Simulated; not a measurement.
Question: All-electron atom: neutral mendelevium in [Rn] 5f13 7s1 7p1 (not the ground configuration). Calculated with a radial shooting solver on a logarithmic mesh with Libxc functionals: Dirac Kohn-Sham, PBE, spin-unpolarised, spherical densities, finite nucleus; open shells fill j = l - 1/2 first; Fermi nuclear charge, rms radius 5.89 fm (estimated from 0.836 A^(1/3) + 0.57 fm). Some entries of the table are withheld. Estimate them.

orbital,occ.,eigenvalue (eV),<r^2> (bohr^2)
1s1/2,2,-145765.0,0.0001990
2s1/2,2,(1),0.002882
2p1/2,2,-27367.85,0.001934
2p3/2,4,-21209.56,0.003088
3s1/2,2,-7332.627,0.01874
3p1/2,2,-6922.370,0.01663
3p3/2,4,-5469.172,0.02264
3d3/2,4,-4823.440,0.01678
3d5/2,6,-4546.424,0.01835
4s1/2,2,-1963.802,0.08529
4p1/2,2,-1771.346,0.08393
4p3/2,4,-1375.106,0.1094
4d3/2,4,-1071.484,0.1062
4d5/2,6,-1001.544,0.1139
4f5/2,6,-601.4355,0.1025
4f7/2,8,-581.8913,0.1060
5s1/2,2,(2),0.3470
5p1/2,2,-372.0601,0.3685
5p3/2,4,-268.6372,0.4814
5d3/2,4,-151.2630,0.5796
5d5/2,6,-136.0297,0.6261
6s1/2,2,-62.6833,1.701
6p1/2,2,-38.8208,2.134
6p3/2,4,-23.2995,3.165
5f5/2,6,-7.7971,1.421
5f7/2,7,-5.6579,1.574
7s1/2,1,-4.9026,15.79
7p1/2,1,-1.9169,30.25
7p3/2,0,-1.2275,45.55

Answer: 
(1) 2s1/2 eigenvalue (eV): -28240.96
(2) 5s1/2 eigenvalue (eV): -452.2748

Timing: the calculation behind this needed 0.22 s of wall time on one thread (processor not recorded).
